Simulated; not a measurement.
Tc II, configuration [Kr] 4d4 5s2 (not the ground configuration). Calculated with a radial shooting solver on a logarithmic mesh with Libxc functionals: scalar-relativistic Kohn-Sham, B86b exchange with PBE correlation, spin-polarised, spherical densities, finite nucleus; open shells are filled with parallel spins first (spin-orbit coupling, left out, can overturn this in heavy ions); Fermi nuclear charge, rms radius 4.4112 fm.

Radial electron density D(r) = 4 pi r^2 rho(r):

r (bohr),D(r) (e/bohr),spin D(r)
0.003173,6.715,-0.0000386
0.003664,8.461,-0.0000490
0.004231,10.59,-0.0000620
0.004887,13.16,-0.0000781
0.005644,16.20,-0.0000982
0.006518,19.76,-0.000123
0.007527,23.81,-0.000154
0.008693,28.33,-0.000193
0.01004,33.18,-0.000243
0.0115,37.92,-0.000304
0.01328,42.85,-0.000389
0.01534,47.35,-0.000503
0.01772,51.04,-0.000659
0.02046,53.53,-0.000871
0.02363,54.54,-0.00115
0.02729,53.98,-0.00150
0.03152,52.10,-0.00189
0.0364,49.52,-0.00218
0.04204,47.21,-0.00208
0.04855,46.28,-0.000977
0.05562,47.52,0.00203
0.06423,51.37,0.00916
0.07418,57.17,0.0233
0.08567,63.23,0.0487
0.09894,67.24,0.0905
0.1143,67.21,0.154
0.132,62.55,0.242
0.1524,54.77,0.354
0.176,47.11,0.477
0.2033,42.97,0.591
0.2329,43.73,0.659
0.269,47.99,0.657
0.3106,51.88,0.555
0.3587,51.27,0.366
0.4143,44.60,0.146
0.4784,33.85,-0.00271
0.5525,23.07,0.0324
0.6381,15.71,0.333
0.737,12.70,0.904
0.8511,12.48,1.65
0.9829,12.62,2.36
1.126,11.68,2.81
1.301,9.458,2.92
1.502,6.815,2.64
1.735,4.571,2.12
2.003,3.043,1.52
2.314,2.107,0.965
2.672,1.501,0.532
3.086,1.033,0.242
3.564,0.6438,0.0814
4.116,0.3467,0.0120
4.715,0.1646,-0.00675
5.445,0.06145,-0.00704
6.289,0.01817,-0.00335
7.263,0.004105,-0.00103
8.388,0.0006831,-0.000218

D(r) has 4 maxima, at r = 0.0240, 0.106, 0.329, 0.944 bohr, and minima at 0.0482, 0.212, 0.798 bohr, inside which lie 2.02, 11.06, 29.27 electrons.

The run behind this needed 0.25 s of wall time on one thread (processor not recorded).
